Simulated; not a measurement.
Q: The uranium ion U18+, configuration [Xe] 4f14 5d6. All-electron calculation, scalar-relativistic Kohn-Sham, PBE, spin-polarised, spherical densities, point nucleus; open shells are filled with parallel spins first (spin-orbit coupling, left out, can overturn this in heavy ions). Program: a radial shooting solver on a logarithmic mesh with Libxc functionals. Some entries of the table are withheld. Estimate them.

orbital,occ.,eigenvalue (Ry),<r^2> (bohr^2)
1s up,1,-8560.959,0.0002612
1s down,1,-8560.958,0.0002612
2s up,1,-1622.517,0.003904
2s down,1,-1622.444,0.003904
2p up,3,-1351.532,0.003496
2p down,3,-1351.469,0.003496
3s up,1,-429.4301,0.02500
3s down,1,-429.3986,0.02500
3p up,3,-354.2360,0.02683
3p down,3,-354.2016,0.02683
3d up,5,-289.3148,0.02234
3d down,5,-289.2590,0.02234
4s up,1,-128.7919,0.1151
4s down,1,-128.7252,0.1151
4p up,3,-104.1792,0.1343
4p down,3,-104.1173,0.1342
4d up,5,-79.52287,0.1461
4d down,5,-79.44905,0.1459
4f up,7,-53.42201,0.1441
4f down,7,-53.34096,0.1436
5s up,1,-47.82499,0.4723
5s down,1,-47.48224,0.4699
5p up,3,(1),0.5784
5p down,3,(2),0.5770
5d up,5,-31.22580,0.7250
5d down,1,-30.81812,0.7267
6s up,0,-24.07449,1.550
6s down,0,-23.83982,1.564
6p up,0,-20.95693,1.885
6p down,0,-20.76127,1.900

A: 
(1) 5p up eigenvalue (Ry): -39.84342
(2) 5p down eigenvalue (Ry): -39.45116

The run behind this took 0.31 s of wall time on one thread (processor not recorded).
